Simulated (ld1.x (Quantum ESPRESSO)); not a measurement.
Configuration tests for U (Z = 92) (ultrasoft)

```json
{"Element": "uranium", "Generator": "ld1.x (Quantum ESPRESSO) 7.5", "Type": "ultrasoft", "Functional": "PW91", "Relativity": "fully relativistic", "Frozen core": "[Xe] 4f14 5d10", "Valence charge": "14", "Reference configuration": "5f3 6s2 6p6 6d1 7s2 7p0", "Partial waves": "6s (bound): rcut 1.85, rcutus 2.40 bohr; 7s (bound): rcut 1.85, rcutus 2.40 bohr; 6p (bound): rcut 2.35, rcutus 2.50 bohr; 7p (bound, empty): rcut 2.35, rcutus 2.50 bohr; 6d (bound): rcut 2.65, rcutus 2.95 bohr; 6d channel at 2 Ry: rcut 2.65, rcutus 2.95 bohr; 5f (bound): rcut 1.30, rcutus 1.60 bohr; 5f channel at 4.8 Ry: rcut 1.30, rcutus 1.60 bohr", "Local potential": "all-electron potential smoothed inside 2.65 bohr (lloc = -1)", "Core correction": "Bessel-smoothed model core inside 1.05 bohr", "Augmentation charge": "PSQ, radius 1.15 bohr"}
```

Open shells are filled in proportion to 2j + 1 (rel_dist='average').

Energies are relative to the spin-unpolarised reference configuration 5f3 6s2 6p6 6d1 7s2 7p0; without spin polarisation the order of configurations can differ from experiment. Not all tests gave a result: test run stopped at test 5 of 7 (negative rho).

Its overlap operator is not positive definite in a basis up to 400 Ry (lowest eigenvalue p1/2 -0.69, p3/2 -0.07), so the file is unfit for use: the generalised eigenproblem breaks down once the basis is large enough, and its test numbers describe a broken file.

```json
{"valence configuration": "5f3 6s2 6p6 6d1 7s1 7p0", "charge": "+1", "ΔE all-electron (eV)": "6.762", "error AE − PS (meV)": "-0.4"}
{"valence configuration": "5f3 6s2 6p6 6d1 7s0 7p0", "charge": "+2", "ΔE all-electron (eV)": "18.846", "error AE − PS (meV)": "-0.6"}
{"valence configuration": "5f3 6s2 6p6 6d0 7s0 7p0", "charge": "+3", "ΔE all-electron (eV)": "37.031", "error AE − PS (meV)": "-325"}
{"valence configuration": "5f3 6s2 6p6 6d1 7s0 7p1", "charge": "+1", "ΔE all-electron (eV)": "10.694", "error AE − PS (meV)": "+0.1"}
```

Levels in the configuration 5f3 6s2 6p6 6d1 7s1 7p0:

| level | all-electron (eV) | pseudo (eV) |
| --- | --- | --- |
| 5f j=5/2 | -9.769 | -9.772 |
| 5f j=7/2 | -8.931 | -8.934 |
| 6s j=1/2 | -53.731 | -53.728 |
| 6p j=1/2 | -36.027 | -36.023 |
| 6p j=3/2 | -27.135 | -27.133 |
| 6d j=3/2 | -8.278 | -8.279 |
| 6d j=5/2 | -7.690 | -7.677 |
| 7s j=1/2 | -9.337 | -9.337 |

An occupied level of the Bessel-basis test differs from the generator's by 0.06 Ry, so cutoffs and ghosts were not judged.

Cost: the calculation behind this took 5.8 s on one thread (processor not recorded).
